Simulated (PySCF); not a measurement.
C$_{4}$F$_{5}$ (SMILES FC(F)=[C]C(F)=C(F)F), doublet, geometry from GFN2-xTB.

Input for PySCF:
```python
from pyscf import gto, scf, dft

mol = gto.Mole()
mol.atom = '''
    F     2.753039    0.841414    0.273557
    C     1.866212   -0.129700    0.446735
    F     2.389978   -1.055218    1.239577
    C     0.668284   -0.146229   -0.035936
    C    -0.545932   -0.207170   -0.611925
    F    -0.679209   -0.794334   -1.814821
    C    -1.713294    0.296175   -0.062415
    F    -2.896476    0.232771   -0.631576
    F    -1.750845    0.899983    1.108957
'''
mol.basis = 'sto-3g'
mol.charge = 0
mol.spin = 1
mol.verbose = 4
mol.build()

mf = dft.UKS(mol)
mf.xc = 'b3lyp'
mf.kernel()
mf.analyze()
```

### Question
Predict the <S^2> from B3LYP/STO-3G (PySCF).

### Answer
0.776

### Question
What nuclear repulsion energy does B3LYP/STO-3G give?

### Answer
432.6648 Eh

### Question
What total energy does B3LYP/STO-3G give?

### Answer
-642.3136 Eh

### Question
Give the number of basis functions at the level B3LYP/STO-3G.

### Answer
45

These values belong to the state on which the SCF converged, which isn't shown to be the lowest.

### Question
Roughly what does it cost on one core?

### Answer
around 21 core-seconds (rough).
